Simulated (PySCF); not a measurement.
Ionisation energy of Fm⁹⁷⁺ by level of theory

Fm⁹⁷⁺ [He] 2s1 [2s1/2^1, M_J = 1/2] → Fm⁹⁸⁺ 1s2, as a difference of total energies. Computed with PySCF 2.14 in an uncontracted even-tempered set (16 s from 110 bohr⁻², ratio 2.4; 14 p from 140 bohr⁻², ratio 2.4; 5 d from 430 bohr⁻², ratio 2.6; 4 f from 650 bohr⁻², ratio 2.6), with the two-component X2C-1e Hamiltonian. Correlated levels: nothing frozen; the 26 highest virtual spinors dropped. "Screened" scales the spin-orbit matrix elements by Boettger's factors to mimic the two-electron term; Breit and QED terms are absent.

```tsv
method	ionisation energy (eV)
GHF (screened spin-orbit)	40561.4
GMP2 (screened spin-orbit)	40561.7
```

For this ion Breit and QED terms and the two-electron picture change, all absent here, outweigh the correlation shift from GHF to GMP2.

For comparison: 40482.2 ± 1.1 eV (theoretical estimate listed by NIST; NIST Atomic Spectra Database, ionization energies).
